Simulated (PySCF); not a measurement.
Theory: delta-SCF UKS SCAN, pcX-2 on the ionised atom, pcseg-1 elsewhere, spin-free X2C in PySCF 2.14.0. Geometries: PBE0-D3(BJ)/def2-SVP; isolated species, one conformer each. Kα1 is taken as the energy difference of the 1s-hole and 2p3/2-hole states at the ground state's geometry. 2p3/2 and 2p1/2 are the ΔSCF energy of one spin-free 2p hole plus the eigenvalues of a spin–orbit and ligand-field matrix of the shell.

| site | Si 2p3/2 (eV) |
| --- | --- |
| Si3 in `[CH3:1][SiH2:2][SiH2:3][Br:4]` | 107.25 |
| Si2 in `[CH3:1][Si:2]([CH3:3])([CH3:4])[Si:5]([CH3:6])([CH3:7])[Cl:8]` | 105.65 |
| Si1 in `[SiH3:1][P:2]([SiH3:3])[SiH2:4][CH:5]1[CH2:6][CH2:7]1` | 106.57 |
| silicon in `N([Si@H](N)F)C` | 107.70 |

**Question.** What are the Si 1s binding energies, and the Kα1 emission energies that follow?

**Answer.** 
| site | bonded to | 1s (eV) | 2p3/2 (eV) | Kα1 = 1s − 2p3/2 (eV) |
| --- | --- | --- | --- | --- |
| Si2 in `[CH3:1][Si:2]([CH3:3])([CH3:4])[Si:5]([CH3:6])([CH3:7])[Cl:8]` | 3 C and Si | 1845.41 | 105.65 | 1739.76 |
| Si1 in `[SiH3:1][P:2]([SiH3:3])[SiH2:4][CH:5]1[CH2:6][CH2:7]1` | 3 H and P | 1846.34 | 106.57 | 1739.77 |
| Si3 in `[CH3:1][SiH2:2][SiH2:3][Br:4]` | Br, 2 H and Si | 1847.04 | 107.25 | 1739.79 |
| silicon in `N([Si@H](N)F)C` | F, 2 N and H | 1847.83 | 107.70 | 1740.13 |

Ranges: 1s 2.42 eV, 2p3/2 2.05 eV, Kα1 0.37 eV. A straight-line fit of 1s on 2p3/2 has slope 1.15.

Run times: 4 timed runs behind this (inputs of 11 to 23 atoms) took 33 s to 2.1 min of wall time each, on one thread of Arm Neoverse V2 or Intel Xeon 6975P-C (where recorded). Some hosts were shared with other jobs.
